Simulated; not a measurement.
The magnesium ion Mg+, configuration [He] 2s2 2p5.75 3s1 4s0.25 (fractional occupations, a model configuration).

Method: scalar-relativistic Kohn-Sham, exchange-only r2SCAN, spin-polarised, spherical densities, finite nucleus; open shells are filled with parallel spins first; meta-GGA in the generalised Kohn-Sham scheme; Fermi nuclear charge, rms radius 3.057 fm; computed with a radial shooting solver on a logarithmic mesh with Libxc functionals.

Energy parts (eV):
| part | energy |
|---|---|
| total | -5420.842 |
| kinetic | 5437.039 |
| electron-nucleus | -12880.040 |
| Hartree | 2448.944 |
| exchange | -426.784 |

Orbitals (lengths in bohr, moments of r in powers of bohr; <r^-3> diverges for s and p1/2):
orbital  occ.  eigenvalue (eV)  <r^-3>    <r^2>
1s up       1        -1284.927       -  0.02298
1s down     1        -1284.428       -  0.02297
2s up       1         -97.0903       -   0.5669
2s down     1         -96.1502       -   0.5696
2p up       3         -61.9312   26.27   0.5820
2p down  2.75         -60.8416   26.16   0.5800
3s up       1         -13.4323       -    8.158
4s up    0.25          -3.9034       -    60.38

The highest occupied level is 4s up at -3.903 eV. The electron density at the nucleus is 1162 e/bohr^3 (large components only). Spin moment in Bohr magnetons: 1.5. The spin density at the nucleus is 2.644 e/bohr^3 (1s -0.137, 2s 0.293, 3s 2.411, 4s 0.077). Summed over all electrons, <r^2> = 27.78 bohr^2, which gives a Langevin (diamagnetic) susceptibility term of -22 x 10^-6 cm^3/mol. The density falls to 0.001 e/bohr^3 at r = 3.75 bohr.

Run on one thread of a shared host, so times are rough (Arm Neoverse N1): 0.3 s of CPU time, 0.3 s wall, 37 iterations on 2259 mesh points.
